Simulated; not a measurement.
Spin states of NTi ([N]#[Ti]). Each multiplicity (2, 4) was relaxed separately from this start (or a copy with other small noise):

```xyz
2

Ti     0.0425    -0.0455    -0.8669
N     -0.0425     0.0455     0.8669
```

Charge 0. Energies are electronic, without zero-point terms. Only these multiplicities were tried. The multiplicity alone is fixed; the spatial state is the one that the search reached.

Q: What spin state does r2SCAN/def2-TZVP (unrestricted) prefer here?

A: Doublet < quartet. The doublet lies lowest; the quartet follows 28.4 kcal/mol above it.

| state | ΔE (kcal/mol) | <S²> | point group | bonding | Hessian |
|---|---|---|---|---|---|
| doublet | 0.0 | 0.77 | C∞v | same bonds | minimum |
| quartet | 28.4 | 3.76 | C∞v | same bonds | minimum |

- doublet: Bond lengths (Å): Ti1–N2 1.569.
- quartet: Bond lengths (Å): Ti1–N2 1.658.
